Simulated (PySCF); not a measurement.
Choosing a molecule for a target property.

Species are written as SMILES; each is one conformer at its optimised geometry, gas phase, non-relativistic unless stated; the electronic structure was computed with PySCF and density fitting.

Dipoles, sizes and rotational constants follow the conformer. The torsions of the flexible species, by atom-mapped SMILES:
- `[CH2:1]=[CH:2][O:3][SiH:4]([CH3:5])[CH3:6]`: C1–C2–O3–Si4 171°, C2–O3–Si4–C5 -62°
- `[CH3:1][SiH2:2][CH2:3][CH2:4][CH:5]=[O:6]`: C1–Si2–C3–C4 180°, Si2–C3–C4–C5 180°, C3–C4–C5–O6 -126°
- `[CH2:1]=[CH:2][C:3]1=[CH:4][CH:5]=[CH:6][C@@H:7]1[F:8]`: C1–C2–C3–C4 -178°
- `[CH3:1]/[CH:2]=[P:3]/[N:4]([CH3:5])[CH2:6][CH3:7]`: C2–P3–N4–C5 4°, P3–N4–C6–C7 92°
- `[CH2:1]=[CH:2][CH2:3][CH2:4][SiH2:5][OH:6]`: C1–C2–C3–C4 -116°, C2–C3–C4–Si5 180°, C3–C4–Si5–O6 179°, H–O6–Si5–C4 53°

Task: Wanted: electronic spatial extent ⟨r²⟩ about the centre of nuclear charge below 890 bohr² (B3LYP/def2-SVPD) and lowest triplet excitation (Tamm–Dancoff) below 4.4 eV (TDA B3LYP/def2-SVPD), at GFN2-xTB geometries. Which candidate meets both?
A. `c1nnn(C)c1Cl`
B. `C[SiH2]CCC=O`
C. `Cc1c(cccc1)F`
D. `C[SiH](C)OC=C`
E. `C=CC1=CC=C[C@@H]1F`

Result: C. Computed values:
```
           species  electronic spatial extent ⟨r²⟩ about the centre of nuclear charge  lowest triplet excitation (Tamm–Dancoff)
      c1nnn(C)c1Cl                                                          809 bohr²                                   4.57 eV
      Cc1c(cccc1)F                                                          879 bohr²                                   4.18 eV
C=CC1=CC=C[C@@H]1F                                                          904 bohr²                                   2.11 eV
     C[SiH](C)OC=C                                                          957 bohr²                                   4.33 eV
      C[SiH2]CCC=O                                                         1251 bohr²                                   3.67 eV
```

Task: Wanted: HOMO energy below -7.3 eV (B3LYP/def2-SVPD) and lowest singlet excitation above 5 eV (TDDFT B3LYP/def2-SVPD), at GFN2-xTB geometries. Which candidate meets both?
A. `C=CC1=CC=C[C@@H]1F`
B. `P(=C\C)/N(CC)C`
C. `C[SiH2]CCC=O`
D. `CC1=CC=CC=C1F`
E. `Cn1nncc1Cl`
F. `C=CO[SiH](C)C`

Result: E. Computed values:
```csv
species,HOMO energy,lowest singlet excitation
Cn1nncc1Cl,-7.36 eV,5.54 eV
C[SiH2]CCC=O,-7.15 eV,4.26 eV
CC1=CC=CC=C1F,-6.87 eV,5.35 eV
C=CO[SiH](C)C,-6.56 eV,6.15 eV
C=CC1=CC=C[C@@H]1F,-6.04 eV,3.73 eV
P(=C\C)/N(CC)C,-5.51 eV,4.47 eV
```

Task: Wanted: dipole moment above 3.4 D (B3LYP/def2-SVPD) and HOMO–LUMO gap below 7 eV (B3LYP/def2-SVPD), at GFN2-xTB geometries. Which candidate meets both?
A. `O[SiH2]CCC=C`
B. `C[SiH](C)OC=C`
C. `C/C=P/N(C)CC`
D. `CN1N=NC=C1Cl`
E. `C[SiH2]CCC=O`

Result: D. Computed values:
```
      species  dipole moment  HOMO–LUMO gap
C[SiH](C)OC=C         1.21 D        6.90 eV
 O[SiH2]CCC=C         1.36 D        7.07 eV
 C/C=P/N(C)CC         1.71 D        4.71 eV
 C[SiH2]CCC=O         3.26 D        6.09 eV
 CN1N=NC=C1Cl         3.59 D        6.78 eV
```

Cost: 7 timed runs behind this (TDDFT B3LYP/def2-SVPD; inputs of 11 to 19 atoms) needed 13 s to 2.2 min of wall time each (median 37 s), on one thread of various AMD EPYC, Arm Neoverse and Intel Xeon processors (where recorded). Some hosts were shared with other jobs.
